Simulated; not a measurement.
Po IV, 81 electrons, occupied as [Hg] 6p1. Calculated with a radial shooting solver on a logarithmic mesh with Libxc functionals: scalar-relativistic Kohn-Sham, exchange-only LDA, spin-polarised, spherical densities, point nucleus; open shells are filled with parallel spins first (spin-orbit coupling, left out, can overturn this in heavy ions). Some entries of the table are withheld. Estimate them.

| orbital | occ. | eigenvalue (eV) | <1/r> (bohr^-1) | <r> (bohr) |
|---|---|---|---|---|
| 1s up | 1 | -93244.54 | 105.3 | 0.01554 |
| 1s down | 1 | -93244.52 | 105.3 | 0.01554 |
| 2s up | 1 | -16852.18 | 24.74 | 0.06539 |
| 2s down | 1 | -16852.17 | 24.74 | 0.06539 |
| 2p up | 3 | -14380.46 | 21.53 | 0.05969 |
| 2p down | 3 | -14380.44 | 21.53 | 0.05969 |
| 3s up | 1 | -4110.247 | 9.161 | 0.1688 |
| 3s down | 1 | -4110.234 | 9.161 | 0.1688 |
| 3p up | 3 | -3406.903 | 8.237 | 0.1712 |
| 3p down | 3 | -3406.888 | 8.237 | 0.1712 |
| 3d up | 5 | -2711.368 | 7.717 | 0.1552 |
| 3d down | 5 | -2711.355 | 7.717 | 0.1552 |
| 4s up | 1 | -976.0598 | 3.960 | 0.3703 |
| 4s down | 1 | -976.0384 | 3.960 | 0.3703 |
| 4p up | 3 | -745.6879 | 3.544 | 0.3957 |
| 4p down | 3 | -745.6643 | 3.544 | 0.3957 |
| 4d up | 5 | -486.0248 | 3.192 | 0.4146 |
| 4d down | 5 | -485.9987 | 3.192 | 0.4146 |
| 4f up | 7 | -200.7707 | 2.814 | 0.4291 |
| 4f down | 7 | -200.7421 | 2.814 | 0.4291 |
| 5s up | 1 | -199.5072 | 1.698 | 0.8084 |
| 5s down | 1 | -199.4463 | 1.698 | 0.8083 |
| 5p up | 3 | -133.6490 | 1.457 | 0.9202 |
| 5p down | 3 | -133.5714 | 1.458 | 0.9197 |
| 5d up | 5 | -60.6177 | 1.122 | 1.169 |
| 5d down | 5 | -60.3970 | 1.127 | 1.163 |
| 6s up | 1 | -43.0804 | 0.6628 | 1.939 |
| 6s down | 1 | -42.0943 | 0.6698 | 1.923 |
| 6p up | 1 | (1) | (2) | 2.376 |
| 6p down | 0 | (3) | (4) | 2.365 |

Answer. 
(1) 6p up eigenvalue (eV): -29.6415
(2) 6p up <1/r> (bohr^-1): 0.5324
(3) 6p down eigenvalue (eV): -28.3832
(4) 6p down <1/r> (bohr^-1): 0.5368

Run time: the calculation behind this needed 0.34 s of wall time on one thread (processor not recorded).
